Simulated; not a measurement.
Computed with an electronic-structure code on PBE0-D4/def2-TZVP structures; ΔE is electronic, products minus reactants. CCSD(T)/CBS is the MP2 limit (def2-TZVPP, def2-QZVPP) plus CCSD(T) − MP2 in def2-TZVPP, frozen cores. This one scheme is used for every species. Scalar relativity is left out up to krypton. Each species was taken in one conformer, which may not be the lowest.

`N[CH2][ZnH]` + H₂O → `O[CH2][ZnH]` + NH₃  (formal hydrolysis of a C–N bond)

| level | ΔE (eV) |
| --- | --- |
| HF/def2-SVP | 0.20 |
| CCSD/CBS(def2) | 0.25 |

What does CCSD(T)/CBS give? (Estimate.)

The calculation gave: +0.25 eV. The listed levels differ from it by -0.05, 0.00 eV.

Largest T1 diagnostic among the species: 0.014.

In def2-TZVPP, CCSD(T) changes the Hartree–Fock value by +0.05 eV (the triples alone add −0.00 eV) and MP2 by +0.09 eV. From r2SCAN to r2SCAN0 (25 % exact exchange), in def2-TZVPP and without D4, ΔE moves by +0.04 eV.

Wall-clock times of runs on species here: PBE0-D4/def2-TZVP vibrational analysis (4 runs), 0.8 s to 1.8 min each. They ran on 2 threads of various AMD EPYC and Arm Neoverse processors (where recorded). Some shared hosts; development build.
